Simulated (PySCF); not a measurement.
Si(Cl)3(vinyl) (C₂H₃Cl₃Si), SMILES C=C[Si](Cl)(Cl)Cl. Atoms are numbered in the order given.

```xyz
9

C     -2.5863    -1.0810     0.0000
C     -1.2771    -1.3739     0.0000
Si     0.0535    -0.0949     0.0000
Cl    -0.7596     1.7971     0.0000
Cl     1.2529    -0.2988    -1.6615
Cl     1.2529    -0.2988     1.6615
H     -2.9438    -0.0463     0.0000
H     -3.3510    -1.8646     0.0000
H     -0.9570    -2.4238     0.0000
```

The structure is a stationary point at TPSSh-D3(BJ)/def2-SVP. The values are those of a single conformer.

Level of theory: PBE/def2-TZVP (PySCF).

ESP charges are fitted to the potential on shells at 1.4 to 2.0 van der Waals radii. Atomic charges (e):

```csv
atom,Löwdin,IAO,ESP fit,meta-Löwdin
C1,-0.18,-0.25,-0.31,(withheld)
C2,-0.32,-0.46,-0.09,-0.37
Si3,-0.72,1.05,-0.02,(withheld)
Cl4,0.27,-0.28,-0.02,-0.26
Cl5,0.27,-0.28,-0.03,-0.26
Cl6,0.27,-0.28,-0.03,-0.26
H7,0.13,0.16,0.18,(withheld)
H8,0.13,0.16,0.16,(withheld)
H9,0.15,0.17,0.16,0.14
```

Problem. Complete the blanks. (An estimate is asked for; the answer gives what the named calculation found.)

Solution. 
- C1, meta-Löwdin: -0.19
- Si3, meta-Löwdin: 0.92
- H7, meta-Löwdin: 0.13
- H8, meta-Löwdin: 0.13

Computed Mayer and Wiberg (Löwdin basis) orders of the bonds:
```csv
bond,Mayer,Wiberg
C1–C2,1.90,2.19
C2–Si3,1.03,1.14
Si3–Cl4,1.20,1.82
Si3–Cl5,1.21,1.84
Si3–Cl6,1.21,1.84
C1–H7,0.94,0.88
C1–H8,0.94,0.89
C2–H9,0.92,0.83
```
